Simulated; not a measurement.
The numbers below are computed, except where a source is named.
All-electron atom: Ne III in [He] 2s2 2p2 3d2 (not the ground configuration).

Code: a radial shooting solver on a logarithmic mesh with Libxc functionals. Model: scalar-relativistic Kohn-Sham, BLYP, spin-polarised, spherical densities, point nucleus; open shells are filled with parallel spins first.

Energy parts (eV):
total: -3333.312
kinetic: 3336.351
electron-nucleus: -7529.390
Hartree: 1137.380
exchange-correlation: -277.654

Orbitals (lengths in bohr, moments of r in powers of bohr; r(max) is where P^2 peaks; r(90%) holds 90 % of the orbital's charge):
orbital  occ.  eigenvalue (eV)  r(max)  r(90%)     <r^4>
1s up       1        -929.9364  0.1026   0.282  0.002926
1s down     1        -927.2621  0.1025   0.281  0.002886
2s up       1        -109.4123  0.6283    1.19    0.8518
2s down     1        -102.9537  0.6347    1.22    0.9231
2p up       2         -87.9901  0.5340    1.17    0.7944
2p down     0         -81.0545  0.5427    1.20    0.8968
3s up       0         -25.4948   2.051    3.37     54.51
3p up       0         -20.4884   2.165    3.66     74.91
3d up       2         -13.9478   2.172    4.08     113.7

The highest occupied level is 3d up at -13.948 eV. The configuration is held as typed, so some empty levels lie below it. The density falls to 0.001 e/bohr^3 at r = 4.16 bohr. Spin moment in Bohr magnetons: 4.

Run time: the run behind this needed 0.09 s of wall time on one thread (processor not recorded).
